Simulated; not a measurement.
Reactions of C2H7AlOS, SMILES `C[CH2][Al]([OH])[SH]`.

Isolated molecules relaxed with PBE0-D4/def2-TZVP; ΔE leaves out vibrations. CBS: MP2 limit from def2 TZ/QZ plus the TZ coupled-cluster correction, frozen cores. This one scheme is used for every species. DFT in def2-TZVPP. Each species was taken in one conformer, which may not be the lowest.

```tsv
reaction	MP2/CBS(def2) (eV)	ωB97M-V (eV)
`C[CH2][Al]([OH])[SH]` + `O[SiH](O)S` → `CO[SiH](O)S` + `[CH3][Al]([OH])[SH]`	0.43	0.35
`C[CH2][Al]([OH])[SH]` + `O[Si](O)(F)F` → `CO[Si](O)(F)F` + `[CH3][Al]([OH])[SH]`	0.45	0.35
`C[CH2][Al]([OH])[SH]` + `C#N` → `CCC#N` + `[OH][AlH][SH]`	-0.02	-0.05
`C[CH2][Al]([OH])[SH]` + `[F][AlH2]` → `[OH][Al]([SH])[AlH][F]` + ethane	-0.15	-0.13
`C[CH2][Al]([OH])[SH]` + `CC(C)S` → `CCSC(C)C` + `[OH][AlH][SH]`	0.35	0.40
```

Task: Give the CCSD(T)/CBS values in the same order. (An estimate is asked.)

Result: Computed: 0.38, 0.39, -0.02, -0.24, 0.37 eV.

Largest T1 diagnostic: 0.014, for `C#N`.

Wall times of runs on species here: PBE0-D4/def2-TZVP vibrational analysis (12 runs), 3 s to 2.9 min each. They ran on 2 to 4 threads of various AMD EPYC and Arm Neoverse processors (where recorded), plus one NVIDIA H100 GPU for one of the runs. Some shared hosts and GPUs; development build.
